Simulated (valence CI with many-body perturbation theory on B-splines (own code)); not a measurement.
**E1 transitions of Lv85+**

Calculated by valence CI with perturbative core correlation (CI+MBPT): three valence electrons over a frozen Dirac-Fock core [Ar] 3d10, radial functions for each j: 11 s, 11 p, 10 d, 8 f, 5 g, 2 h, with the one-electron correlation potential Σ1 (screened to all orders), the two-electron term Σ2, the three-electron term Σ3, Breit, model QED; selected single and double excitations, second order for the rest, scaled by the run's own slope (own B-spline code, finite nucleus).

No measured spectrum was set against this ion. As an estimate, large intervals hold to a few tenths of a per cent, small ones and those within an open d or f shell to about a per cent. The list stops below the first excitations out of the core. The start configuration was taken from a lighter ion of the sequence.

Lines 1 to 50 of 545 in falling wavelength, among levels below 3422.7 eV, chosen from the strongest by gf and those to the six lowest levels. Wavelengths and rates use the calculated energies. Electric multipoles are in the length gauge with retardation, E1 and E2 with the static RPA response of the core. Weak lines are less certain than strong ones. Lines between different terms over intervals too small for the method are left out, as are lines whose strength nearly cancels. The highest levels of a list are the least certain.

Levels are named by their leading jj configuration (3d3/2^4 stands for four electrons in 3d with j = 3/2), which in mixed levels can hold well under half, so a name can repeat and another be missing. Letters in brackets count levels of one name in rising energy.

```
λ vac (Å)                          Upper                       Lower   A (s⁻¹)  S (a.u.)
    84.56     (4s 4p1/2 4f5/2) J=5/2 [b]          (4s^2 4f7/2) J=7/2  2.54e+08  4.55e-04
    79.00          (4p1/2^2 4f5/2) J=5/2  (4s 4p1/2 4f7/2) J=7/2 [b]  2.78e+08  4.05e-04
    70.91     (4s 4p1/2 4d3/2) J=3/2 [a]          (4s^2 4d3/2) J=3/2  5.74e+09  4.04e-03
    70.31  (4p1/2 4p3/2 4d3/2) J=5/2 [a]  (4s 4p3/2 4d3/2) J=5/2 [b]  5.94e+08  6.12e-04
    70.14          (4p1/2^2 4f5/2) J=5/2  (4s 4p1/2 4f7/2) J=7/2 [a]  1.49e+08  1.53e-04
    69.97  (4p1/2 4p3/2 4d3/2) J=3/2 [a]  (4s 4p3/2 4d3/2) J=1/2 [b]  6.62e+09  4.48e-03
    69.66  (4p1/2 4p3/2 4d3/2) J=1/2 [a]  (4s 4p3/2 4d3/2) J=1/2 [b]  5.15e+09  1.72e-03
    68.54  (4p1/2 4p3/2 4d3/2) J=3/2 [a]  (4s 4p3/2 4d3/2) J=5/2 [b]  3.16e+09  2.01e-03
    68.09  (4p1/2 4p3/2 4d3/2) J=5/2 [a]  (4s 4p3/2 4d3/2) J=3/2 [b]  1.22e+10  1.14e-02
    67.13  (4p1/2 4p3/2 4d5/2) J=3/2 [a]  (4s 4p3/2 4d5/2) J=5/2 [b]  1.73e+09  1.04e-03
    66.43  (4p1/2 4p3/2 4d3/2) J=3/2 [a]  (4s 4p3/2 4d3/2) J=3/2 [b]  1.30e+09  7.50e-04
    66.29  (4p1/2 4p3/2 4d5/2) J=5/2 [a]  (4s 4p3/2 4d5/2) J=5/2 [b]  2.81e+08  2.42e-04
    66.15  (4p1/2 4p3/2 4d3/2) J=1/2 [a]  (4s 4p3/2 4d3/2) J=3/2 [b]  8.60e+09  2.46e-03
    65.73      (4p1/2 4p3/2 4d3/2) J=7/2  (4s 4p3/2 4d3/2) J=5/2 [b]  2.45e+10  2.74e-02
    65.33     (4s 4p1/2 4f5/2) J=5/2 [a]          (4s^2 4f5/2) J=5/2  5.84e+09  4.82e-03
    65.23  (4p1/2 4p3/2 4d5/2) J=3/2 [a]  (4s 4p3/2 4d5/2) J=3/2 [b]  1.16e+09  6.36e-04
    64.78     (4s 4p1/2 4p3/2) J=3/2 [a]          (4s^2 4p3/2) J=3/2  7.94e+09  4.26e-03
    64.57         (4s 4p1/2 4d3/2) J=5/2          (4s^2 4d3/2) J=3/2  4.29e+10  3.42e-02
    64.43  (4p1/2 4p3/2 4d5/2) J=5/2 [a]  (4s 4p3/2 4d5/2) J=3/2 [b]  4.24e+09  3.36e-03
    64.24     (4s 4p1/2 4d5/2) J=5/2 [a]          (4s^2 4d5/2) J=5/2  5.83e+09  4.58e-03
    64.03  (4p1/2 4p3/2 4d5/2) J=7/2 [a]  (4s 4p3/2 4d5/2) J=7/2 [b]  1.03e+10  1.06e-02
    64.00     (4s 4p1/2 4f7/2) J=7/2 [a]          (4s^2 4f7/2) J=7/2  3.49e+09  3.61e-03
    62.26      (4p1/2 4p3/2 4d5/2) J=9/2  (4s 4p3/2 4d5/2) J=7/2 [b]  2.16e+10  2.57e-02
    61.38          (4p1/2 4p3/2^2) J=3/2          (4s 4p3/2^2) J=3/2  1.33e+10  6.07e-03
    61.09  (4p1/2 4p3/2 4d5/2) J=5/2 [b]  (4s 4p3/2 4d5/2) J=5/2 [b]  1.68e+10  1.13e-02
    60.70          (4p1/2^2 4d3/2) J=3/2  (4s 4p1/2 4d3/2) J=3/2 [b]  4.01e+10  1.77e-02
    60.70  (4p1/2 4p3/2 4d5/2) J=7/2 [b]  (4s 4p3/2 4d5/2) J=5/2 [b]  4.26e+10  3.76e-02
    60.70  (4p1/2 4p3/2 4d3/2) J=5/2 [a]      (4s 4p3/2 4d3/2) J=7/2  4.32e+09  2.86e-03
    60.59          (4p1/2 4p3/2^2) J=5/2          (4s 4p3/2^2) J=3/2  3.78e+10  2.49e-02
    60.50         (4s 4p1/2 4f5/2) J=7/2          (4s^2 4f5/2) J=5/2  6.30e+10  5.51e-02
    59.80         (4s 4p1/2 4d5/2) J=7/2          (4s^2 4d5/2) J=5/2  5.78e+10  4.88e-02
    59.77  (4p1/2 4p3/2 4d5/2) J=7/2 [a]  (4s 4p3/2 4d5/2) J=7/2 [a]  8.67e+09  7.31e-03
    59.46         (4s 4p1/2 4p3/2) J=5/2          (4s^2 4p3/2) J=3/2  5.30e+10  3.30e-02
    59.35         (4s 4p1/2 4f7/2) J=9/2          (4s^2 4f7/2) J=7/2  7.84e+10  8.09e-02
    59.20  (4p1/2 4p3/2 4d3/2) J=3/2 [b]  (4s 4p3/2 4d3/2) J=1/2 [b]  8.44e+09  3.46e-03
    59.19          (4p1/2^2 4d3/2) J=3/2      (4s 4p1/2 4d3/2) J=1/2  3.70e+10  1.52e-02
    58.54  (4p1/2 4p3/2 4d3/2) J=5/2 [a]  (4s 4p3/2 4d3/2) J=5/2 [a]  3.80e+10  2.26e-02
    58.28  (4p1/2 4p3/2 4d3/2) J=1/2 [b]  (4s 4p3/2 4d3/2) J=1/2 [b]  3.10e+10  6.06e-03
    58.23      (4p1/2 4p3/2 4d5/2) J=9/2  (4s 4p3/2 4d5/2) J=7/2 [a]  2.54e+10  2.47e-02
    58.18  (4p1/2 4p3/2 4d3/2) J=3/2 [b]  (4s 4p3/2 4d3/2) J=5/2 [b]  9.73e+09  3.78e-03
    58.15  (4p1/2 4p3/2 4d3/2) J=5/2 [a]  (4s 4p3/2 4d3/2) J=3/2 [a]  2.60e+10  1.51e-02
    58.06     (4s 4p1/2 4f7/2) J=7/2 [b]          (4s^2 4f7/2) J=7/2  5.99e+10  4.63e-02
    57.92     (4s 4p1/2 4f5/2) J=5/2 [b]          (4s^2 4f5/2) J=5/2  5.86e+10  3.37e-02
    57.78  (4p1/2 4p3/2 4d3/2) J=5/2 [b]  (4s 4p3/2 4d3/2) J=5/2 [b]  2.73e+10  1.56e-02
    57.76         (4s 4p1/2 4f5/2) J=3/2          (4s^2 4f5/2) J=5/2  7.43e+10  2.83e-02
    57.37          (4p1/2^2 4p3/2) J=3/2      (4s 4p1/2 4p3/2) J=1/2  3.23e+10  1.20e-02
    57.31  (4p1/2 4p3/2 4d3/2) J=3/2 [a]  (4s 4p3/2 4d3/2) J=5/2 [a]  2.23e+10  8.27e-03
    57.31         (4s 4p1/2 4d3/2) J=1/2          (4s^2 4d3/2) J=3/2  7.44e+10  1.38e-02
    57.27         (4s 4p1/2 4f7/2) J=5/2          (4s^2 4f7/2) J=7/2  7.47e+10  4.16e-02
    57.25      (4p1/2 4p3/2 4d3/2) J=7/2      (4s 4p3/2 4d3/2) J=7/2  4.76e+10  3.52e-02
```

Run time: the calculation behind this took 1.9 min on one thread of Arm Neoverse N1. The host was shared with other jobs, which can slow a run.
